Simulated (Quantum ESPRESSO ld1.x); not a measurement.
All-electron atom: Lr83+ in [Ar] 3d2.

Calculated with ld1.x of Quantum ESPRESSO 7.5: scalar-relativistic Kohn-Sham, LDA (Slater exchange, Perdew-Wang correlation), spin-polarised, spherical densities, point nucleus; open shells are filled with parallel spins first.

Energy parts (Ry):
| part | energy |
|---|---|
| total | -57533.496 |
| kinetic | 75907.232 |
| electron-nucleus | -138124.348 |
| Hartree | 5243.790 |
| exchange-correlation | -560.170 |

Orbitals (lengths in bohr, moments of r in powers of bohr; <r^-3> diverges for s and p1/2; r(max) is where P^2 peaks):
orbital,occ.,eigenvalue (Ry),r(max),<r^-3>
1s up,1,-11889.7,0.0065,-
1s down,1,-11889.6,0.0065,-
2s up,1,-2758.93,0.040,-
2s down,1,-2757.83,0.040,-
2p up,3,-2292.02,0.035,79260
2p down,3,-2291.00,0.035,79340
3s up,1,-1064.52,0.111,-
3s down,1,-1062.99,0.111,-
3p up,3,-933.060,0.116,22790
3p down,3,-931.627,0.116,22740
3d up,2,-854.116,0.094,2302
3d down,0,-852.354,0.094,2299
4s up,0,-550.828,0.227,-
4s down,0,-550.247,0.227,-
4p up,0,-499.110,0.240,9084
4p down,0,-498.579,0.242,9064

The highest occupied level is 3d up at -11620.8 eV. Spin moment in Bohr magnetons: 2. The density falls to 0.001 e/bohr^3 at r = 0.42 bohr.

Time and hardware: the calculation behind this took 0.68 s of wall time on one thread (processor not recorded).
